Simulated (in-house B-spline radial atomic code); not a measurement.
Values are calculated unless marked as measured or tabulated.
# C6 from the polarisability at imaginary frequency: Og

HSE06 linear response of the closed shell [Rn] 5f14 6d10 7s2 7p6, from an all-electron radial atomic-structure program (B-spline basis); scalar-relativistic (spin-free one-electron X2C), finite nucleus, no spin-orbit coupling; shells from n = 5 respond.

The dispersion coefficient of two like species is C6 = (3/π) ∫ α(iu)² du from 0 to ∞.

```
u (hartree)  α(iu) (bohr³)
          0          45.32
       0.03          44.99
       0.07          43.63
       0.12          40.82
        0.2          35.22
        0.3          28.49
       0.45           20.8
        0.7          13.27
          1          8.739
        1.5          5.282
        2.5          2.717
          5          1.022
```

Task: Fit one oscillator, α(iu) = α(0)/(1 + u²/ω²), through u = 0.45 and estimate C6.

Result: From α(0)/α(iu) − 1 = 45.32/20.8 − 1 = 1.1788, ω = u/√1.1788 = 0.4145 hartree (11.3 eV). London's formula gives C6 = (3/4) α(0)² ω = 0.75 × 45.32² × 0.4145 = 638.4 hartree·bohr⁶, and the oscillator holds f = α(0) ω² = 7.78 electrons, of a sum of oscillator strengths of 64.2.

Task: How does that compare with the full integral?

Result: The program's quadrature over all excitations gives C6 = 659.1, so the single oscillator is off by -3.1 %. At the last point the fit gives α = 0.309 against 1.02: higher excitations, and deeper shells where there are any, keep the true curve higher at large u.

Run time: the run behind this took 17 s of wall time on one thread of Arm Neoverse N1. The host was shared, so the time is rough.
